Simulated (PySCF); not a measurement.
Cartesian coordinates (Å):
SMILES: C[N](C)[In]([N](C)C)[N](C)C
```xyz
28

C     -1.3275     2.6901     0.6329
N     -0.0890     2.0270     0.2990
C      0.9304     2.9258    -0.1886
In     0.0000     0.0006    -0.0013
N      1.8102    -0.9578     0.0971
C      2.0573    -2.2117    -0.5749
C      3.0173    -0.2611     0.4745
N     -1.7288    -1.1019     0.0281
C     -2.9664    -0.6131    -0.5324
C     -1.7117    -2.5326     0.2223
H     -1.8033     3.2001    -0.2347
H     -2.0619     1.9793     1.0431
H     -1.1658     3.4718     1.4052
H      1.8635     2.3871    -0.4166
H      1.1766     3.7033     0.5655
H      0.6292     3.4689    -1.1123
H      1.1151    -2.7208    -0.8320
H      2.6400    -2.9054     0.0678
H      2.6373    -2.0958    -1.5178
H      2.7875     0.6655     1.0235
H      3.6584     0.0138    -0.3931
H      3.6465    -0.8868     1.1426
H     -3.8298    -0.8579     0.1223
H     -3.1965    -1.0482    -1.5307
H     -2.9480     0.4818    -0.6501
H     -1.8317    -3.1082    -0.7230
H     -0.7710    -2.8596     0.6923
H     -2.5379    -2.8541     0.8913
```
Charge 0, multiplicity 1.

Task: Estimate the HOMO, dipole moment and LUMO that M06-2X/def2-TZVP // B3LYP-D3(BJ)/def2-SVP run with PySCF returns for this input.

Result: 
```json
{
  "HOMO": "-6.96 eV",
  "dipole_moment": "0.169 e·Å",
  "LUMO": "-0.36 eV"
}
```
